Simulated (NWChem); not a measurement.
System: C2H3ClO2Si; SMILES [SiH]1(OC=CO1)Cl

NWChem printed, in part:

```
             Northwest Computational Chemistry Package (NWChem) 7.3.0
             --------------------------------------------------------

 CS  symmetry detected

                             Geometry "geometry" -> ""
                             -------------------------

 Output coordinates in angstroms (scale by  1.889725989 to convert to a.u.)

  No.       Tag          Charge          X              Y              Z
 ---- ---------------- ---------- -------------- -------------- --------------
    1 Cl                  17.0000    -0.38894245    -2.02795319     0.00000000
    2 Si                  14.0000     0.66075108    -0.26937581     0.00000000
    3 O                    8.0000     0.18166557     0.75164996     1.24615700
    4 C                    6.0000    -0.48104094     1.81147547     0.66963900
    5 C                    6.0000    -0.48104094     1.81147547    -0.66963900
    6 O                    8.0000     0.18166557     0.75164996    -1.24615700
    7 H                    1.0000     2.09821377    -0.58831112     0.00000000
    8 H                    1.0000    -0.93543255     2.53533595     1.34416200
    9 H                    1.0000    -0.93543255     2.53533595    -1.34416200

 Effective nuclear repulsion energy (a.u.)     365.9737621137

      Symmetry information
      --------------------

 Group name             Cs
 Group number              2
 Group order               2
 No. of unique centers     6

  pbe96 is a nonlocal functional; adding pw91lda local functional.

                                 NWChem DFT Module
                                 -----------------

 Summary of "ao basis" -> "ao basis" (spherical)
 ------------------------------------------------------------------------------
       Tag                 Description            Shells   Functions and Types
 ---------------- ------------------------------  ------  ---------------------
 Cl                        def2-tzvp                13       37   5s5p2d1f
 Si                        def2-tzvp                13       37   5s5p2d1f
 O                         def2-tzvp                11       31   5s3p2d1f
 C                         def2-tzvp                11       31   5s3p2d1f
 H                         def2-tzvp                 4        6   3s1p

      Symmetry analysis of basis
      --------------------------

        a'        123
        a"         93

            General Information
            -------------------
          SCF calculation type: DFT
          Wavefunction type:  closed shell.
          No. of atoms     :     9
          No. of electrons :    62
           Alpha electrons :    31
            Beta electrons :    31
          Charge           :     0
          Spin multiplicity:     1
          Use of symmetry is: on ; symmetry adaption is: on
          Maximum number of iterations: 150
          AO basis - number of functions:   216
                     number of shells:    82
          Convergence on energy requested:  1.00D-06
          Convergence on density requested:  1.00D-05
          Convergence on gradient requested:  5.00D-04

              XC Information
              --------------
          PerdewBurkeErnzerhof Exchange Functional  1.000
            Perdew 1991 LDA Correlation Functional  1.000 local
           PerdewBurkeErnz. Correlation Functional  1.000 non-local

             Grid Information
             ----------------
          Grid used for XC integration:  medium
          Radial quadrature: Mura-Knowles
          Angular quadrature: Lebedev.
          Tag              B.-S. Rad. Rad. Pts. Rad. Cut. Ang. Pts.
          ---              ---------- --------- --------- ---------
          Cl                  1.00       88          12.0       590
          Si                  1.10       88          11.0       590
          O                   0.60       49          10.0       434
          C                   0.70       49          11.0       434
          H                   0.35       45          12.0       434
          Grid pruning is: on
          Number of quadrature shells:   364
          Spatial weights used:  Erf1

      Superposition of Atomic Density Guess
      -------------------------------------

 Sum of atomic energies:        -974.72379760

      Non-variational initial energy
      ------------------------------

 Total energy =    -977.444025
 1-e energy   =   -2072.933625
 2-e energy   =     729.515838
 HOMO         =      -0.240348
 LUMO         =       0.057483

      Symmetry analysis of molecular orbitals - initial
      -------------------------------------------------

  Numbering of irreducible representations:

     1 a'          2 a"

  Orbital symmetries:

     1 a'          2 a'          3 a'          4 a"          5 a'
     6 a"          7 a'          8 a'          9 a'         10 a"
    11 a'         12 a'         13 a"         14 a'         15 a'
    16 a"         17 a'         18 a'         19 a"         20 a'
    21 a'         22 a'         23 a'         24 a"         25 a"
    26 a"         27 a'         28 a"         29 a'         30 a'
    31 a'         32 a'         33 a"         34 a"         35 a'
    36 a'         37 a"         38 a'         39 a'         40 a'
    41 a'

------------------------------------------------------------
EAF file 0: "./job.aoints.0" size=596115456 bytes
------------------------------------------------------------
               write      read    awrite     aread      wait
               -----      ----    ------     -----      ----
     calls:     1137         0         0         0         0
   data(b): 5.96e+08  0.00e+00  0.00e+00  0.00e+00
   time(s): 0.00e+00  0.00e+00  0.00e+00  0.00e+00  0.00e+00
rate(mb/s): 0.00e+00  0.00e+00
------------------------------------------------------------

     ---------------------------------------------
      Total Density - Mulliken Population Analysis
     ---------------------------------------------

    Atom       Charge   Shell Charges
 -----------   ------   -------------------------------------------------------
    1 Cl  17    17.36   2.01  0.45  1.52  1.11  0.83  4.19  1.69  1.10  2.95  1.50  0.00  0.02  0.00
    2 Si  14    12.79   2.00  0.59  1.39  0.77  0.31  4.10  1.74  0.45  0.81  0.18  0.18  0.19  0.08
    3 O    8     8.63   0.79  1.18  0.59  0.96  0.24  1.97  2.17  0.71  0.00  0.02  0.00
    4 C    6     5.95   0.86  1.12  0.55  0.61  0.09  1.12  1.15  0.34  0.03  0.08  0.01
    5 C    6     5.95   0.86  1.12  0.55  0.61  0.09  1.12  1.15  0.34  0.03  0.08  0.01
    6 O    8     8.63   0.79  1.18  0.59  0.96  0.24  1.97  2.17  0.71  0.00  0.02  0.00
    7 H    1     1.02   0.22  0.52  0.27  0.01
    8 H    1     0.83   0.24  0.45  0.13  0.02
    9 H    1     0.83   0.24  0.45  0.13  0.02

   convergence    iter        energy       DeltaE   RMS-Dens  Diis-err
 ---------------- ----- ----------------- --------- --------- ---------
 d= 0,ls=0.0,diis     1   -977.6590824890 -1.34D+03  6.25D-03  2.09D+00
 d= 0,ls=0.0,diis     2   -977.4886600154  1.70D-01  4.79D-03  3.09D+00
 d= 0,ls=0.0,diis     3   -977.7322917444 -2.44D-01  1.55D-03  6.56D-01
 d= 0,ls=0.0,diis     4   -977.7818830134 -4.96D-02  7.07D-04  3.69D-02
 d= 0,ls=0.0,diis     5   -977.7862823149 -4.40D-03  1.93D-04  4.55D-03
  Resetting Diis
 d= 0,ls=0.0,diis     6   -977.7868390743 -5.57D-04  4.04D-05  1.00D-04
 d= 0,ls=0.0,diis     7   -977.7868483951 -9.32D-06  2.31D-05  9.53D-06
 d= 0,ls=0.0,diis     8   -977.7868473198  1.08D-06  1.32D-05  2.08D-05
 d= 0,ls=0.0,diis     9   -977.7868494613 -2.14D-06  2.17D-06  9.40D-07
 d= 0,ls=0.0,diis    10   -977.7868495391 -7.79D-08  5.36D-07  4.79D-08

         Total DFT energy =     -977.786849539149
      One electron energy =    -2076.676620748731
           Coulomb energy =      810.764933843173
    Exchange-Corr. energy =      -77.848924747304
 Nuclear repulsion energy =      365.973762113713

 Numeric. integr. density =       61.999992400445

                  Occupations of the irreducible representations
                  ----------------------------------------------

                     irrep           alpha         beta
                     --------     --------     --------
                     a'               21.0         21.0
                     a"               10.0         10.0

                       DFT Final Molecular Orbital Analysis
                       ------------------------------------

 Vector   29  Occ=2.000000D+00  E=-3.047915D-01  Symmetry=a"
              MO Center= -2.6D-01, -1.4D+00, -6.9D-15, r^2= 2.7D+00
   Bfn.  Coefficient  Atom+Function         Bfn.  Coefficient  Atom+Function
  ----- ------------  ---------------      ----- ------------  ---------------
    17      0.490147  1 Cl pz                20      0.299240  1 Cl pz
    14      0.229010  1 Cl pz                 8     -0.189911  1 Cl pz
    81      0.106505  3 O  py               174     -0.106505  6 O  py
    84      0.087082  3 O  py               177     -0.087082  6 O  py
    11     -0.085777  1 Cl pz                80      0.085603  3 O  px

 Vector   30  Occ=2.000000D+00  E=-2.986251D-01  Symmetry=a'
              MO Center= -9.8D-02, -1.4D+00,  3.8D-14, r^2= 3.1D+00
   Bfn.  Coefficient  Atom+Function         Bfn.  Coefficient  Atom+Function
  ----- ------------  ---------------      ----- ------------  ---------------
    15      0.427777  1 Cl px                18      0.266255  1 Cl px
    16     -0.220823  1 Cl py                12      0.201450  1 Cl px
     6     -0.166193  1 Cl px                19     -0.134125  1 Cl py
   200     -0.119983  7 H  s                201     -0.102913  7 H  s
    13     -0.101735  1 Cl py                82     -0.095740  3 O  pz

[...]
```

Level: PBE/def2-TZVP. Geometry: optimised at PBE0/def2-SVP.

Problem. Write an input that gives this output.

Solution. One answer among several that fit: the input that was run:
```
start job
memory heap 200 mb stack 900 mb global 1100 mb
geometry units angstroms noautoz
  Cl    -0.436092     1.980113     0.000000
  Si     0.664221     0.252756     0.000000
  O      0.214984    -0.781750     1.246157
  C     -0.416670    -1.860371     0.669639
  C     -0.416670    -1.860371    -0.669639
  O      0.214984    -0.781750    -1.246157
  H      2.091817     0.613295     0.000000
  H     -0.849852    -2.597120     1.344162
  H     -0.849852    -2.597120    -1.344162
end
basis spherical
  * library def2-tzvp
end
dft
  xc xpbe96 cpbe96
  iterations 150
  semidirect filesize 400000000
  mulliken
end
task dft energy
```
